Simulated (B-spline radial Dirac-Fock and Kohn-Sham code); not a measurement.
Levels of muonic ¹⁰B

Nucleus: ¹⁰B, Fermi distribution (skin thickness 2.3 fm), rms radius 2.4277 fm (measured, Angeli and Marinova 2013).

Input file task.json (cfg lists n, l and occupation; rrms is the nuclear radius in fm):

```json
{"items": [{
  "Z": 5,
  "q": 0,
  "cfg": [[1, 0, 2], [2, 0, 2], [2, 1, 1]],
  "A": 10,
  "rrms": 2.4277,
  "do": "muonic",
  "nuclei": [[10, 10.012937, 2.4277, "measured", "fermi"]]
}]}
```

Launch: `python xray2_run.py task.json out`

Calculated with an atomic code on a B-spline grid, using the Dirac equation of a negative muon with reduced mass in the field of a spherical finite nucleus, with the Uehling potential to all orders; nuclear polarisation, deformation, hyperfine structure, self-energy, higher-order vacuum polarisation, relativistic recoil and electron screening are left out.

```
level  binding (keV)  point nucleus, no QED (keV)  vacuum polarisation (keV)  ⟨r⟩ (fm)
1s1/2          69.62                        69.57                      0.246      77.6
2s1/2          17.40                        17.39                      0.028     310.4
2p1/2          17.41                        17.39                      0.013     258.5
2p3/2          17.40                        17.39                      0.013     258.6
3s1/2          7.731                        7.730                      0.008     698.5
3p1/2          7.733                        7.730                      0.003     646.5
3p3/2          7.731                        7.728                      0.003     646.7
3d3/2          7.729                        7.728                      0.001     543.3
3d5/2          7.728                        7.727                      0.001     543.4
```

Task: By how much does the finite nuclear size lower the 1s binding energy?

Result: By 0.1878 keV, 0.27 % of the point-nucleus value (point value plus vacuum polarisation less the binding energy). The 1s orbit has ⟨r⟩ = 77.6 fm.
